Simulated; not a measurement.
Results of a calculation; reference values are marked as such.
All-electron atom: the neptunium ion Np88+ in [He] 2s2 2p1. Code: a radial shooting solver on a logarithmic mesh with Libxc functionals. Model: non-relativistic Kohn-Sham, LDA (Slater exchange, Perdew-Wang correlation), spin-unpolarised, spherical densities, point nucleus; relativity is left out, which matters for an element this heavy.

Radial electron density D(r) = 4 pi r^2 rho(r):

r (bohr),D(r) (e/bohr)
0.00092,5.093
0.001142,7.527
0.001417,11.01
0.001759,15.92
0.002183,22.65
0.002709,31.63
0.003362,43.11
0.004173,57.05
0.005179,72.76
0.006428,88.62
0.007978,101.9
0.009822,109.1
0.01219,107.5
0.01513,95.44
0.01878,75.77
0.0233,55.51
0.02892,43.07
0.0359,42.42
0.04455,48.73
0.05529,51.10
0.06862,42.13
0.08517,25.24
0.1057,10.27
0.1301,2.779
0.1615,0.4101
0.2005,0.03025
0.2488,0.0009495

D(r) has 2 maxima, at r = 0.0106, 0.0523 bohr, and minima at 0.0326 bohr, inside which lie 2.20 electrons.

Run time: the calculation behind this took 0.03 s on one thread (processor not recorded).
